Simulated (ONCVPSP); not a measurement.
Building the ONCV potential for aluminium (Al) (LDA (Perdew-Wang 92), fully relativistic).

| Quantity | Value |
| --- | --- |
| Element | aluminium (Al) |
| Generator | ONCVPSP 4.0.1 |
| Type | optimised norm-conserving Vanderbilt (ONCV) |
| Functional | LDA (Perdew-Wang 92) |
| Relativity | fully relativistic |
| Frozen core | [Ne] |
| Valence charge | 3 |
| Reference configuration | 3s2 (charge +1) |
| Partial waves | 3s: rc 2.05 bohr, ncon 3, nbas 7, qcut 3 1/bohr, 2 projectors, debl 3.4 Ha; p scattering state at 0.29 Ha: rc 1.65 bohr, ncon 5, nbas 9, qcut 4 1/bohr, 1 projector; d scattering state at 0.14 Ha: rc 1.85 bohr, ncon 5, nbas 8, qcut 6.2 1/bohr, 3 projectors, debl 1.8 Ha |
| Local potential | polynomial inside 1.40 bohr (lpopt 5, dvloc0 3 Ha) |
| Core correction | Teter function, fcfact 3, rcfact 1.1 |

Open shells are filled in proportion to 2j + 1.

In the p channel the program set the typed energies aside and used 0.050 Ha (j = l + 1/2; the other j can differ).

All-electron outer shells of the reference configuration (LDA (PZ), scalar-relativistic, ld1.x):

```json
{"shell": "2p", "level (eV)": "-78.09", "outermost node (bohr)": "–", "outermost maximum (bohr)": "0.43"}
{"shell": "3s", "level (eV)": "-14.92", "outermost node (bohr)": "0.80", "outermost maximum (bohr)": "2.01"}
```

Estimate the cutoffs (Ha) at which the residual kinetic energy of the hardest occupied pseudo-wave falls to 1 and 0.1 mHa per electron.

5.7 Ha and 30 Ha. The cutoffs count occupied waves only; projector 1 of the p channel, the hardest unoccupied one, needs 62 Ha at the loose tolerance.

Does the potential have ghost states?

No bound ghost flagged; GHOST(+) flagged for s at 127.4 eV.

Tests: 3s2 3p1; 3s1; 3s2 3p0.5; 3s1 3p2. Which has the largest error in its energy relative to the reference configuration, and how large is it?

3s1 3p2, with +42 meV (all-electron minus pseudo) on -0.69 eV.

The ONCVPSP run behind this took 5.8 s on one thread (processor not recorded).
